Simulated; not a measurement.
**Nudged elastic band run: BrGe₂H₇**

Input file:

```yaml
crystal:
  periodic: [false, false, false]
  atoms:
    - { symbol: Ge, position_ang: [0.292726, -0.013758, 0.13016] }
    - { symbol: Ge, position_ang: [0.300315, 0.010943, 2.5707] }
    - { symbol: H, position_ang: [-1.055093, -0.489311, 3.127222] }
    - { symbol: H, position_ang: [1.396692, -0.916847, 3.134767] }
    - { symbol: H, position_ang: [0.528699, 1.435694, 3.115822] }
    - { symbol: H, position_ang: [1.750698, -0.029234, -0.378608] }
    - { symbol: H, position_ang: [-0.414185, 1.238785, -0.419954] }
    - { symbol: H, position_ang: [-0.424548, -1.276254, -0.386655] }
    - { symbol: Br, position_ang: [-3.654033, 0.234507, 1.022371] }
    - { symbol: H, position_ang: [-2.823872, -0.194525, 2.106576] }
basis:
  gaussian: { orbitals: def2-SVP }
hamiltonian:
  xc: b3lyp
  dispersion: d4
neb:
  order_check: false
  images: 6
  f_tol: 0.05
  max_iterations: 60
  climbing: false
  final_atoms:
    - { symbol: Ge, position_ang: [-0.4938098, 0.22940256, -0.68105662] }
    - { symbol: Ge, position_ang: [-0.15937517, -0.29880324, 3.44049755] }
    - { symbol: H, position_ang: [-0.48552672, -0.68003349, 4.89654919] }
    - { symbol: H, position_ang: [1.08113768, -1.08627634, 2.97449369] }
    - { symbol: H, position_ang: [0.1354859, 1.20970188, 3.35450723] }
    - { symbol: H, position_ang: [0.5358541, 0.87797368, 0.25771837] }
    - { symbol: H, position_ang: [-0.22501239, 0.59999499, -2.14901674] }
    - { symbol: H, position_ang: [-0.54710018, -1.2942194, -0.48675669] }
    - { symbol: Br, position_ang: [-2.59017123, 1.08496944, -0.11925208] }
    - { symbol: H, position_ang: [-1.35408318, -0.64271008, 2.53471711] }
  initial_path:
    images:
      - { positions_ang: [[0.292726, -0.013758, 0.13016], [0.300315, 0.010943, 2.5707], [-1.055093, -0.489311, 3.127222], [1.396692, -0.916847, 3.134767], [0.528699, 1.435694, 3.115822], [1.750698, -0.029234, -0.378608], [-0.414185, 1.238785, -0.419954], [-0.424548, -1.276254, -0.386655], [-3.654033, 0.234507, 1.022371], [-2.823872, -0.194525, 2.106576]] }
      - { positions_ang: [[0.21102364, -0.00981503, 0.09354227], [0.21264942, 0.00793755, 2.62249024], [-1.15493726, -0.47296795, 3.16592413], [1.30147902, -0.93825787, 3.17474141], [0.46740237, 1.43274789, 3.16007944], [1.67073962, -0.0206486, -0.41533049], [-0.50197786, 1.24608898, -0.4479388], [-0.50896308, -1.27311018, -0.42405151], [-3.34134189, 0.16712805, 0.97055429], [-2.45867496, -0.13910285, 2.12239001]] }
      - { positions_ang: [[0.12932129, -0.00587207, 0.05692455], [0.12498384, 0.00493211, 2.67428049], [-1.25478153, -0.4566249, 3.20462625], [1.20626603, -0.95966873, 3.21471583], [0.40610573, 1.42980177, 3.20433688], [1.59078124, -0.0120632, -0.45205298], [-0.58977073, 1.25339296, -0.47592361], [-0.59337816, -1.26996635, -0.46144802], [-3.02865079, 0.0997491, 0.91873758], [-2.09347793, -0.08368069, 2.13820403]] }
      - { positions_ang: [[0.04761893, -0.0019291, 0.02030682], [0.03731826, 0.00192666, 2.72607073], [-1.35462579, -0.44028185, 3.24332838], [1.11105305, -0.9810796, 3.25469024], [0.3448091, 1.42685566, 3.24859432], [1.51082286, -0.0034778, -0.48877548], [-0.67756359, 1.26069694, -0.50390841], [-0.67779325, -1.26682253, -0.49884453], [-2.71595968, 0.03237016, 0.86692088], [-1.72828089, -0.02825854, 2.15401804]] }
      - { positions_ang: [[-0.06474333, 0.03280812, -0.09558127], [-0.02835176, -0.0423228, 2.85032753], [-1.27325918, -0.46752792, 3.49608941], [1.06597386, -1.00528379, 3.23179406], [0.2886358, 1.39457107, 3.28269221], [1.33727373, 0.12612329, -0.39787171], [-0.65053893, 1.16944123, -0.75091737], [-0.6953007, -1.26938902, -0.51314477], [-2.56397943, 0.15386479, 0.70383187], [-1.51831106, -0.09228498, 2.21518105]] }
      - { positions_ang: [[-0.20776548, 0.0983396, -0.29073972], [-0.07202623, -0.12781628, 3.04705087], [-1.0106817, -0.53836311, 3.96290933], [1.07102847, -1.03228131, 3.14602727], [0.23758583, 1.33294801, 3.30663055], [1.07013385, 0.37674009, -0.17934168], [-0.50869675, 0.97962581, -1.2169505], [-0.64590053, -1.27766581, -0.50434874], [-2.57271003, 0.46423301, 0.42947055], [-1.46356843, -0.27576001, 2.32169307]] }
      - { positions_ang: [[-0.35078764, 0.16387108, -0.48589817], [-0.1157007, -0.21330976, 3.24377421], [-0.74810421, -0.6091983, 4.42972926], [1.07608307, -1.05927883, 3.06026048], [0.18653587, 1.27132495, 3.33056889], [0.80299398, 0.62735689, 0.03918835], [-0.36685457, 0.7898104, -1.68298362], [-0.59650036, -1.28594261, -0.49555272], [-2.58144063, 0.77460122, 0.15510924], [-1.40882581, -0.45923504, 2.42820509]] }
      - { positions_ang: [[-0.4938098, 0.22940256, -0.68105662], [-0.15937517, -0.29880324, 3.44049755], [-0.48552672, -0.68003349, 4.89654919], [1.08113768, -1.08627634, 2.97449369], [0.1354859, 1.20970188, 3.35450723], [0.5358541, 0.87797368, 0.25771837], [-0.22501239, 0.59999499, -2.14901674], [-0.54710018, -1.2942194, -0.48675669], [-2.59017123, 1.08496944, -0.11925208], [-1.35408318, -0.64271008, 2.53471711]] }
```

Launched with:

```bash
$ dft run input.yaml --threads 4 --pin off --max-ram 5120MiB --backend cpu --events-out ev --progress --plain --runs-dir out
```

Output, in part (warnings, iteration lines, the closing report on the highest movable image, with atoms numbered from 0):

```
NEB end point (image 0): max|allowed force component| = 2.887e-2 eV/Å (the criterion of neb.relax_end_points is 1.000e-2)
NEB end point (image 7): max|allowed force component| = 1.429e-2 eV/Å (the criterion of neb.relax_end_points is 1.000e-2)
NEB iter   1: max|band force component| = 6.657e0 eV/Å  barrier→ = 4.0211 eV  barrier← = 4.4873 eV  Δτ_max = 0.2000 Å  (191 SCF iters)
NEB iter   2: max|band force component| = 2.225e0 eV/Å  barrier→ = 2.9539 eV  barrier← = 3.4200 eV  Δτ_max = 0.2000 Å  (164 SCF iters)
NEB iter   3: max|band force component| = 1.110e0 eV/Å  barrier→ = 2.7996 eV  barrier← = 3.2658 eV  Δτ_max = 0.1980 Å  (159 SCF iters)
NEB iter   4: max|band force component| = 1.624e0 eV/Å  barrier→ = 2.4709 eV  barrier← = 2.9371 eV  Δτ_max = 0.1002 Å  (158 SCF iters)
NEB iter   5: max|band force component| = 1.668e0 eV/Å  barrier→ = 2.0139 eV  barrier← = 2.4800 eV  Δτ_max = 0.1040 Å  (151 SCF iters)
NEB iter   6: max|band force component| = 1.194e0 eV/Å  barrier→ = 1.8654 eV  barrier← = 2.3315 eV  Δτ_max = 0.2000 Å  (157 SCF iters)
NEB iter   7: max|band force component| = 1.090e0 eV/Å  barrier→ = 2.2641 eV  barrier← = 2.7302 eV  Δτ_max = 0.1022 Å  (157 SCF iters)
NEB iter   8: max|band force component| = 1.306e0 eV/Å  barrier→ = 2.3606 eV  barrier← = 2.8267 eV  Δτ_max = 0.0496 Å  (158 SCF iters)
NEB iter   9: max|band force component| = 7.195e-1 eV/Å  barrier→ = 2.2763 eV  barrier← = 2.7425 eV  Δτ_max = 0.0994 Å  (152 SCF iters)
NEB iter  10: max|band force component| = 1.004e0 eV/Å  barrier→ = 2.1319 eV  barrier← = 2.5980 eV  Δτ_max = 0.2000 Å  (152 SCF iters)
NEB iter  11: max|band force component| = 1.686e0 eV/Å  barrier→ = 1.8632 eV  barrier← = 2.3294 eV  Δτ_max = 0.1009 Å  (150 SCF iters)
NEB iter  12: max|band force component| = 5.504e-1 eV/Å  barrier→ = 1.7313 eV  barrier← = 2.1974 eV  Δτ_max = 0.2000 Å  (154 SCF iters)
NEB iter  13: max|band force component| = 3.468e-1 eV/Å  barrier→ = 1.7568 eV  barrier← = 2.2229 eV  Δτ_max = 0.2000 Å  (152 SCF iters)
NEB iter  14: max|band force component| = 3.765e-1 eV/Å  barrier→ = 1.7956 eV  barrier← = 2.2617 eV  Δτ_max = 0.0993 Å  (152 SCF iters)
NEB iter  15: max|band force component| = 3.010e-1 eV/Å  barrier→ = 1.7773 eV  barrier← = 2.2435 eV  Δτ_max = 0.0998 Å  (147 SCF iters)
NEB iter  16: max|band force component| = 2.419e-1 eV/Å  barrier→ = 1.7538 eV  barrier← = 2.2199 eV  Δτ_max = 0.0992 Å  (143 SCF iters)
NEB iter  17: max|band force component| = 3.359e-1 eV/Å  barrier→ = 1.6915 eV  barrier← = 2.1576 eV  Δτ_max = 0.0501 Å  (149 SCF iters)
NEB iter  18: max|band force component| = 3.443e-1 eV/Å  barrier→ = 1.6742 eV  barrier← = 2.1403 eV  Δτ_max = 0.0502 Å  (144 SCF iters)
NEB iter  19: max|band force component| = 2.972e-1 eV/Å  barrier→ = 1.6395 eV  barrier← = 2.1056 eV  Δτ_max = 0.0501 Å  (144 SCF iters)
NEB iter  20: max|band force component| = 3.335e-1 eV/Å  barrier→ = 1.6271 eV  barrier← = 2.0932 eV  Δτ_max = 0.1000 Å  (144 SCF iters)
NEB iter  21: max|band force component| = 3.817e-1 eV/Å  barrier→ = 1.6333 eV  barrier← = 2.0994 eV  Δτ_max = 0.0997 Å  (141 SCF iters)
NEB iter  22: max|band force component| = 4.160e-1 eV/Å  barrier→ = 1.6493 eV  barrier← = 2.1154 eV  Δτ_max = 0.1008 Å  (142 SCF iters)
NEB iter  23: max|band force component| = 4.171e-1 eV/Å  barrier→ = 1.6528 eV  barrier← = 2.1189 eV  Δτ_max = 0.1999 Å  (143 SCF iters)
NEB iter  24: max|band force component| = 4.323e-1 eV/Å  barrier→ = 1.6341 eV  barrier← = 2.1003 eV  Δτ_max = 0.2000 Å  (152 SCF iters)
NEB iter  25: max|band force component| = 4.390e-1 eV/Å  barrier→ = 1.5197 eV  barrier← = 1.9859 eV  Δτ_max = 0.2000 Å  (154 SCF iters)
NEB iter  26: max|band force component| = 3.800e-1 eV/Å  barrier→ = 1.5204 eV  barrier← = 1.9865 eV  Δτ_max = 0.2000 Å  (150 SCF iters)
NEB iter  27: max|band force component| = 3.561e-1 eV/Å  barrier→ = 1.4840 eV  barrier← = 1.9502 eV  Δτ_max = 0.2000 Å  (150 SCF iters)
NEB iter  28: max|band force component| = 3.459e-1 eV/Å  barrier→ = 1.5780 eV  barrier← = 2.0441 eV  Δτ_max = 0.1009 Å  (151 SCF iters)
NEB iter  29: max|band force component| = 2.993e-1 eV/Å  barrier→ = 1.5842 eV  barrier← = 2.0503 eV  Δτ_max = 0.1013 Å  (146 SCF iters)
NEB iter  30: max|band force component| = 2.601e-1 eV/Å  barrier→ = 1.6258 eV  barrier← = 2.0920 eV  Δτ_max = 0.0997 Å  (150 SCF iters)
NEB iter  31: max|band force component| = 2.160e-1 eV/Å  barrier→ = 1.5808 eV  barrier← = 2.0469 eV  Δτ_max = 0.1004 Å  (146 SCF iters)
NEB iter  32: max|band force component| = 2.185e-1 eV/Å  barrier→ = 1.4092 eV  barrier← = 1.8753 eV  Δτ_max = 0.0501 Å  (148 SCF iters)
NEB iter  33: max|band force component| = 3.334e-1 eV/Å  barrier→ = 1.3055 eV  barrier← = 1.7717 eV  Δτ_max = 0.0251 Å  (148 SCF iters)
NEB iter  34: max|band force component| = 3.082e-1 eV/Å  barrier→ = 1.2527 eV  barrier← = 1.7188 eV  Δτ_max = 0.0250 Å  (146 SCF iters)
NEB iter  35: max|band force component| = 1.650e-1 eV/Å  barrier→ = 1.2097 eV  barrier← = 1.6758 eV  Δτ_max = 0.0500 Å  (148 SCF iters)
NEB iter  36: max|band force component| = 1.609e-1 eV/Å  barrier→ = 1.0855 eV  barrier← = 1.5516 eV  Δτ_max = 0.0998 Å  (151 SCF iters)
NEB iter  37: max|band force component| = 2.225e-1 eV/Å  barrier→ = 0.8306 eV  barrier← = 1.2968 eV  Δτ_max = 0.1023 Å  (151 SCF iters)
NEB iter  38: max|band force component| = 3.178e-1 eV/Å  barrier→ = 0.5631 eV  barrier← = 1.0292 eV  Δτ_max = 0.0502 Å  (149 SCF iters)
NEB iter  39: max|band force component| = 2.737e-1 eV/Å  barrier→ = 0.4632 eV  barrier← = 0.9293 eV  Δτ_max = 0.0500 Å  (148 SCF iters)
NEB iter  40: max|band force component| = 3.670e-1 eV/Å  barrier→ = 0.3670 eV  barrier← = 0.8331 eV  Δτ_max = 0.1001 Å  (147 SCF iters)
NEB iter  41: max|band force component| = 3.636e-1 eV/Å  barrier→ = 0.2888 eV  barrier← = 0.7550 eV  Δτ_max = 0.1971 Å  (147 SCF iters)
NEB iter  42: max|band force component| = 4.965e-1 eV/Å  barrier→ = 0.2073 eV  barrier← = 0.6734 eV  Δτ_max = 0.1006 Å  (142 SCF iters)
NEB iter  43: max|band force component| = 1.883e-1 eV/Å  barrier→ = 0.1628 eV  barrier← = 0.6289 eV  Δτ_max = 0.1979 Å  (151 SCF iters)
NEB iter  44: max|band force component| = 1.976e-1 eV/Å  barrier→ = 0.2015 eV  barrier← = 0.6676 eV  Δτ_max = 0.2000 Å  (151 SCF iters)
NEB iter  45: max|band force component| = 1.693e-1 eV/Å  barrier→ = 0.1593 eV  barrier← = 0.6255 eV  Δτ_max = 0.1985 Å  (149 SCF iters)
NEB iter  46: max|band force component| = 1.777e-1 eV/Å  barrier→ = 0.0767 eV  barrier← = 0.5428 eV  Δτ_max = 0.0963 Å  (148 SCF iters)
NEB iter  47: max|band force component| = 1.422e-1 eV/Å  barrier→ = 0.0386 eV  barrier← = 0.5047 eV  Δτ_max = 0.0976 Å  (146 SCF iters)
NEB iter  48: max|band force component| = 1.067e-1 eV/Å  barrier→ = 0.0268 eV  barrier← = 0.4930 eV  Δτ_max = 0.0974 Å  (146 SCF iters)
NEB iter  49: max|band force component| = 9.660e-2 eV/Å  barrier→ = 0.0186 eV  barrier← = 0.4848 eV  Δτ_max = 0.0975 Å  (145 SCF iters)
NEB iter  50: max|band force component| = 9.650e-2 eV/Å  barrier→ = 0.0192 eV  barrier← = 0.4854 eV  Δτ_max = 0.0487 Å  (141 SCF iters)
NEB iter  51: max|band force component| = 9.236e-2 eV/Å  barrier→ = 0.0237 eV  barrier← = 0.4898 eV  Δτ_max = 0.0486 Å  (145 SCF iters)
NEB iter  52: max|band force component| = 9.265e-2 eV/Å  barrier→ = 0.0299 eV  barrier← = 0.4960 eV  Δτ_max = 0.0486 Å  (146 SCF iters)
NEB iter  53: max|band force component| = 9.075e-2 eV/Å  barrier→ = 0.0294 eV  barrier← = 0.4956 eV  Δτ_max = 0.0977 Å  (146 SCF iters)
NEB iter  54: max|band force component| = 1.594e-1 eV/Å  barrier→ = 0.0205 eV  barrier← = 0.4867 eV  Δτ_max = 0.0487 Å  (143 SCF iters)
NEB iter  55: max|band force component| = 1.231e-1 eV/Å  barrier→ = 0.0165 eV  barrier← = 0.4826 eV  Δτ_max = 0.0487 Å  (140 SCF iters)
NEB iter  56: max|band force component| = 6.971e-2 eV/Å  barrier→ = 0.0124 eV  barrier← = 0.4785 eV  Δτ_max = 0.0487 Å  (144 SCF iters)
NEB iter  57: max|band force component| = 4.711e-2 eV/Å  barrier→ = 0.0112 eV  barrier← = 0.4773 eV  Δτ_max = 0.0000 Å  (295 SCF iters)
Total energy: -183177.79957366 eV, -6731.6599719602 hartree
Atom 0 at     0.362203     0.202288     0.078739 Å, force     0.002899    -0.000316    -0.000752 eV/Å
Atom 1 at     0.251131     0.130150     2.519716 Å, force     0.000093    -0.002075     0.000962 eV/Å
Atom 2 at    -0.736017     1.195504     3.047727 Å, force    -0.004935    -0.000557     0.000732 eV/Å
Atom 3 at    -0.231158    -1.249123     3.014706 Å, force     0.002731    -0.001603    -0.001618 eV/Å
Atom 4 at     1.634251     0.411886     3.145787 Å, force     0.000726     0.002999     0.000349 eV/Å
Atom 5 at     1.738459     0.740429    -0.371996 Å, force    -0.000767    -0.001133     0.000912 eV/Å
Atom 6 at    -0.731824     1.128036    -0.487510 Å, force    -0.000381     0.000964    -0.000344 eV/Å
Atom 7 at     0.174637    -1.209577    -0.511567 Å, force    -0.000277    -0.001488    -0.001487 eV/Å
Atom 8 at    -3.306507    -0.939507     1.130882 Å, force    -0.001665    -0.004027    -0.013208 eV/Å
Atom 9 at    -3.257778    -0.410086     2.455919 Å, force     0.001576     0.007237     0.014454 eV/Å
Dipole moment:    -0.067070     0.043107     0.152526 e Å
```

The forces met the threshold. A structure lower than the last end lies on the path between it and the top, so the climb from that side starts below the end, which may itself be a saddle point or a shallow side well. No image climbed, so the highest image needn't sit at the top of the path. A band with more images between the same ends climbed to 1.82 eV, so this one has probably stepped over the top. The orbitals stay closed-shell, which can raise the energy where a bond breaks towards radicals; this wasn't checked here.

Final band (atoms are numbered from 1 in the order of the input):

```json
{"image": "0", "path coordinate (Å)": "0.00", "energy (eV)": "0.000", "Ge1–Ge2 (Å)": "2.44", "Br9–H10 (Å)": "1.43", "Ge1–Br9 (Å)": "4.05"}
{"image": "1", "path coordinate (Å)": "3.30", "energy (eV)": "0.011", "Ge1–Ge2 (Å)": "2.44", "Br9–H10 (Å)": "1.43", "Ge1–Br9 (Å)": "3.98"}
{"image": "2", "path coordinate (Å)": "6.61", "energy (eV)": "0.009", "Ge1–Ge2 (Å)": "2.44", "Br9–H10 (Å)": "1.43", "Ge1–Br9 (Å)": "4.02"}
{"image": "3", "path coordinate (Å)": "9.91", "energy (eV)": "-0.051", "Ge1–Ge2 (Å)": "3.73", "Br9–H10 (Å)": "2.50", "Ge1–Br9 (Å)": "2.37"}
{"image": "4", "path coordinate (Å)": "13.21", "energy (eV)": "-0.466", "Ge1–Ge2 (Å)": "4.30", "Br9–H10 (Å)": "3.52", "Ge1–Br9 (Å)": "2.33"}
{"image": "5", "path coordinate (Å)": "16.51", "energy (eV)": "-0.477", "Ge1–Ge2 (Å)": "4.25", "Br9–H10 (Å)": "3.69", "Ge1–Br9 (Å)": "2.33"}
{"image": "6", "path coordinate (Å)": "19.81", "energy (eV)": "-0.489", "Ge1–Ge2 (Å)": "4.62", "Br9–H10 (Å)": "3.75", "Ge1–Br9 (Å)": "2.34"}
{"image": "7", "path coordinate (Å)": "23.11", "energy (eV)": "-0.466", "Ge1–Ge2 (Å)": "4.17", "Br9–H10 (Å)": "3.40", "Ge1–Br9 (Å)": "2.33"}
```

Run time: 15 min on 4 threads of Arm Neoverse V1, on a shared host, peak memory 0.43 GiB.
